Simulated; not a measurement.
`SB(S)Br` + `C[CH2][Ge][OH]` → `CCB(S)Br` + `[OH][Ge][SH]`  (redistribution)

Computed with an electronic-structure code on PBE0-D4/def2-TZVP structures; ΔE is electronic, products minus reactants. CCSD(T)/CBS is the MP2 limit (def2-TZVPP, def2-QZVPP) plus CCSD(T) − MP2 in def2-TZVPP, frozen cores. Functionals use def2-TZVPP. For Br, Ge outer-core shells are correlated without core-valence functions, which leaves a few kJ/mol of doubt a bond. Scalar relativity is left out up to krypton. Each species was taken in one conformer, which may not be the lowest.

Problem. Is it downhill or uphill in electronic energy at CCSD(T)/CBS, and by how much? (An estimate is asked.)

Solution. Computed: Downhill: ΔE = -15.2 kcal/mol.

Problem. What do these levels give: BLYP-D4, r2SCAN0-D4, ωB97M-V, BLYP, CCSD(T)/def2-TZVPP, HF/CBS(def2)? (Estimate.)

Solution. The calculation gave: BLYP-D4 -16.2, r2SCAN0-D4 -16.6, ωB97M-V -16.0, BLYP -16.9, CCSD(T)/def2-TZVPP -14.8, HF/CBS(def2) -18.5 kcal/mol.

Largest T1 diagnostic among the species: 0.015.

At CCSD(T), def2-SVP lies +2.1 kcal/mol from the extrapolated value and def2-TZVPP +0.4 kcal/mol. In def2-TZVPP, CCSD(T) changes the Hartree–Fock value by +3.6 kcal/mol (the triples alone add +0.3 kcal/mol) and MP2 changes it by +3.8 kcal/mol. Leaving LDA and LC-ωPBE aside and taking each functional with its dispersion term where it has one, the values, not all of them listed here, spread over 1.9 kcal/mol, from BHLYP-D4 to revPBE-D4.

Wall-clock times of runs on species here (5 to 11 atoms): BLYP-D4/def2-TZVPP single point (4 runs), 1.1 to 3.1 s each; PBE0-D4/def2-TZVPP single point (4 runs), 1.4 to 4.5 s each; wB97M-V/def2-TZVPP single point (4 runs), 4.5 to 16 s each; PBE0-D4/def2-TZVP vibrational analysis (4 runs), 52 s to 3.9 min each. They ran on 2 to 4 threads of Arm Neoverse V1 or Intel Xeon 6975P-C (where recorded). Some hosts were shared with other jobs. The program was a development build.
